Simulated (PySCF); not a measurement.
Compound: ZnCl2(SMe2)2, C4H12Cl2S2Zn (singlet state).
Geometry (PBE0-D3(BJ)/def2-SVP, Å), atoms numbered from 1 in this order:
```xyz
21
C4H12Cl2S2Zn angstrom
Zn     0.479   -0.086    0.408
Cl     0.187    0.102    2.584
Cl     2.334   -0.442   -0.737
S     -0.306    2.072   -0.471
C      1.142    2.892    0.242
C     -1.577    2.493    0.740
H      1.237    2.610    1.301
H      1.059    3.981    0.124
H      2.010    2.509   -0.313
H     -1.311    2.061    1.717
H     -1.692    3.585    0.795
H     -2.516    2.049    0.382
S     -0.958   -1.947   -0.313
C      0.117   -3.126    0.541
C     -0.410   -2.157   -2.022
H      1.162   -2.946    0.248
H     -0.190   -4.156    0.311
H      0.000   -2.925    1.615
H      0.656   -1.894   -2.099
H     -0.600   -3.189   -2.348
H     -1.007   -1.468   -2.635
```

Level of theory: delta-SCF UKS SCAN, pcX-2 on the ionised atom (unc-x2c-TZVPall on a metal), pcseg-1 elsewhere, spin-free X2C in PySCF. The ground state was rerun for each ionised atom, in the same mixed basis as its hole state.

```json
{"ionised atom": "C5", "basis functions": "250", "E(ground) (Eh)": "-3673.64794", "binding energy (eV)": "291.585"}
{"ionised atom": "S4", "basis functions": "261", "E(ground) (Eh)": "-3673.78492", "binding energy (eV)": "2478.003"}
{"ionised atom": "Cl2", "basis functions": "261", "E(ground) (Eh)": "-3673.81470", "binding energy (eV)": "2826.551"}
```

Q: Fill in the total energy of each core-ionised state.

A: With binding energy = E(ionised) − E(ground) and 27.2114 eV a hartree:

| atom | binding energy (Eh) | E(ionised) (Eh) |
| --- | --- | --- |
| C5 | 10.7156 | -3662.9324 |
| S4 | 91.0649 | -3582.7200 |
| Cl2 | 103.8738 | -3569.9409 |

Q: How much do the ground-state energies differ, and what would follow from using one of them for all holes?

A: They run from -3673.8147 Eh (core basis on Cl2) to -3673.6479 Eh (on C5), 0.1668 Eh or 4.54 eV apart, for one and the same state in different bases and grids. Pairing the ion of C5 with the ground state of Cl2 would put its binding energy 4.54 eV too high.

Only 1s holes are shown. One atom of each set of topologically equivalent atoms was ionised and stands for the set; in this conformer not all members are related by symmetry, and their own values weren't computed. Geometry: PBE0-D3(BJ)/def2-SVP; no solvent, vibrations or thermal averaging. Metal 2p energies of this one-determinant scheme are less reliable than its 1s energies.

On an Intel Xeon 6975P-C with 2 threads, shared host with 192 logical CPUs at a one-minute load of 21, this took 49 s wall, 2.1 min CPU and 1.5 GiB of memory at its peak.
